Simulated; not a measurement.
**Question.** Name a neutral molecule of C, O, Sb, Si and H with HOMO energy (PBE/def2-TZVPP) between -6.15 and -5.85 eV and LUMO energy (ωB97M-V/def2-TZVPP) between 1.20 and 1.50 eV (PBE0-D4/def2-TZVP geometry).

**Answer.** `C[SiH](O)[SbH2]` (-5.93 eV, 1.41 eV); `OC[SiH2][SbH2]` (-6.01 eV, 1.20 eV). Other molecules can fit too; these were computed, each in one conformer that needn't be the lowest.

Wall-clock times of runs on species here: PBE0-D4/def2-TZVP relaxation (2 runs), 22 to 49 s each. They ran on 4 threads of Arm Neoverse V1 or Arm Neoverse V2. Shared hosts; development build.
